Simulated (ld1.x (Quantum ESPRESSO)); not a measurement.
# Cutoff test, Cr (Z = 24), TM

Cr (Z = 24), norm-conserving Troullier–Martins (Kleinman–Bylander form), made with ld1.x (Quantum ESPRESSO) 7.5 (Wu–Cohen, scalar-relativistic). Core [Ar], reference 3d6 4s0 4p0. Waves: 4s (bound, empty): rc 2.40 bohr; 4p (bound, empty): rc 4.20 bohr; 3d (bound): rc 1.45 bohr. Local part: all-electron potential smoothed inside 1.30 bohr (lloc = -1). Core correction: a·sin(br)/r model core, default radius (core density twice the valence density).

The pseudo-atom Hamiltonian at the reference potential is diagonalised in spherical Bessel functions j_l(qr) that vanish at 20 bohr, with q² up to the cutoff. All-electron valence levels (Ry): 4s -0.2562, 4p -0.0543, 3d -0.0936.

Q: How do the lowest levels (Ry) of each channel move with the cutoff, and are there ghosts?

A:

```
cutoff (Ry)     s #1     s #2     p #1     d #1    d #2    f #1  Σ f·Δε (mRy)
          8  -1.0817  -0.2527  -0.0541   0.0442  0.1359  0.0987         826.3
         15  -3.4571  -0.2557  -0.0541   0.0438  0.1341  0.0987         824.4
         25  -4.6109  -0.2561  -0.0541   0.0433  0.1309  0.0987         821.3
         40  -4.9148  -0.2562  -0.0541   0.0410  0.1150  0.0987         807.2
         55  -4.9500  -0.2562  -0.0541   0.0108  0.0598  0.0987         626.5
         80  -4.9546  -0.2562  -0.0541  -0.0802  0.0497  0.0987          80.3
        110  -4.9547  -0.2562  -0.0541  -0.0934  0.0493  0.0987           1.3
        160  -4.9548  -0.2562  -0.0541  -0.0935  0.0493  0.0987           0.5
        400  -4.9548  -0.2562  -0.0541  -0.0936  0.0493  0.0987           0.0
```

Result: ghost state, extra bound levels that the all-electron valence spectrum of the same l lacks: s at -67.4 eV (a true bound ghost makes a file unfit for plane-wave use); 10 mRy is reached at 100 Ry and 1 mRy at 120 Ry.

Its largest configuration-test error is -1218 meV.

The run behind this needed 1.5 s (wall time) on one thread (processor not recorded).
